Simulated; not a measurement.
Candidate structures and what became of them. C3H6F2. Multiplicity 1 throughout.

Calculation: PBE0-D3(BJ)/def2-TZVP, restricted as run.

```
          start  first stationary point  final structure  point group  ΔE (kcal/mol)
-  ------------  ----------------------  ---------------  -----------  -------------
A  C[C@@H](F)CF                 minimum       same bonds           C1           14.8
B         FCCCF                 minimum       same bonds           C1           17.3
C     CC(C)(F)F                 minimum       same bonds          C2v            0.0
```

ΔE is the electronic energy of the final structure above the lowest one found. Bonds are judged by distance (1.2 times the sum of covalent radii, 1.32 for bridging hydrogen, 1.5 where pieces are held stiffly; atoms across a flat four-ring of two O, N, S or halogen bridges, and doubly bridged s-block atoms, are not joined). A few starts can't show that the lowest structure is among them. Each isomer stands in the conformation that its start led to.
